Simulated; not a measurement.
`FC[S][GaH2]` at its PBE0-D4/def2-TZVP geometry, where that method's forces vanish. Total charge 0; spin multiplicity 1.

```xyz
8

F    -0.4029   -1.3521    1.4634
C     0.4033   -0.2567    1.2656
S    -0.5010    1.1079    0.5034
Ga   -0.5087    0.4564   -1.5995
H     1.2455   -0.5643    0.6445
H     0.7537    0.0901    2.2396
H     0.3477   -0.8081   -1.9265
H    -1.3376    1.3268   -2.5904
```

Question: What forces (eV/Å) does B3LYP-D4/def2-TZVPP give on these atoms? (Estimate.)

Answer: the program gave:
```
F1  -0.240 -0.348  0.064
C2   0.446  0.165  0.096
S3  -0.134  0.260  0.067
Ga4 -0.013 -0.055 -0.232
H5  -0.051  0.013  0.063
H6  -0.007 -0.042 -0.065
H7  -0.014  0.018 -0.001
H8   0.011 -0.012  0.009
```

B3LYP here is the variant with VWN-RPA as its local correlation; programs differ in this.

Wall-clock times of runs on this molecule (8 atoms): PBE0-D4/def2-TZVPP single point, 1.9 s; PBE0-D4/def2-TZVP vibrational analysis, 73 s. They ran on 4 threads of Arm Neoverse V2. The hosts were shared, and the program was a development build.
